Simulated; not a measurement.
Reactions of CH₆GeSSi, SMILES `[GeH3][SiH]1CS1`.

Calculated with an electronic-structure code (gas phase, PBE0-D4/def2-TZVP geometries, no zero-point term in ΔE). CBS: MP2 limit from def2 TZ/QZ plus the TZ coupled-cluster correction, frozen cores. This one scheme is used for every species, atoms too. Functionals use def2-TZVPP. Open shells (•) are unrestricted, without spin–orbit coupling. Spin–orbit coupling would lower the free atoms: a little for C, S, Si; clearly for Ge. Bonds to Br, Ge, Se, Zn are less sure, by a few kJ/mol each and by 10 to 20 or more in all where they break to atoms, as the def2 sets lack core-valence functions. Scalar relativity is left out up to krypton. Each species was taken in one conformer, which may not be the lowest.

| reaction | CCSD(T)/CBS(def2) (eV) |
| --- | --- |
| `[GeH3][SiH]1CS1` + H₂Se → `[SeH][SiH]1CS1` + GeH₄ | -0.47 |
| `[GeH3][SiH]1CS1` → `C1[SiH2]S1` + `[GeH2]` | 2.01 |
| `[GeH3][SiH]1CS1` + `BNC=C` → `B[N]([GeH3])C=C` + `C1[SiH2]S1` | 0.24 |
| `[GeH3][SiH]1CS1` → C• + Ge• + 6 H• + S• + Si• | 32.43 |
| `[GeH3][SiH]1CS1` + `CCBr` → `[GeH3][CH2]CBr` + `C1[SiH2]S1` | 0.41 |
| `[GeH3][SiH]1CS1` + HCl → `Cl[SiH]1CS1` + GeH₄ | ? |
| `[GeH3][SiH]1CS1` + `OCF` → `F[Si]1([GeH3])CS1` + CH₃OH | -1.80 |
| `[GeH3][SiH]1CS1` + `B[SiH2]CF` → `B[SiH2][CH2][GeH3]` + `F[SiH]1CS1` | ? |
| `[GeH3][SiH]1CS1` + `[SiH3][O][ZnH]` → `[SiH3][SiH]1CS1` + `[ZnH][O][GeH3]` | ? |
| `[GeH3][SiH]1CS1` + H–F → `F[SiH]1CS1` + GeH₄ | -1.09 |

Fill in the missing values. (Estimate.)

Computed: `[GeH3][SiH]1CS1` + HCl → `Cl[SiH]1CS1` + GeH₄: -0.74 eV; `[GeH3][SiH]1CS1` + `B[SiH2]CF` → `B[SiH2][CH2][GeH3]` + `F[SiH]1CS1`: -2.26 eV; `[GeH3][SiH]1CS1` + `[SiH3][O][ZnH]` → `[SiH3][SiH]1CS1` + `[ZnH][O][GeH3]`: +0.98 eV.

Largest T1 diagnostic: 0.016, for `[SiH3][O][ZnH]`.

Wall times of runs on species here (2 to 13 atoms): PBE0-D4/def2-TZVPP single point (22 runs), 0.15 to 9 s each on 2 to 4 threads, plus one NVIDIA H100 GPU for one of the runs; PBE0-D4/def2-TZVP vibrational analysis (16 runs), 1.2 s to 1.9 min each on 2 to 4 threads. They ran on various AMD EPYC, Arm Neoverse and Intel Xeon processors (where recorded). Some hosts and some GPUs were shared with other jobs. The program was a development build.
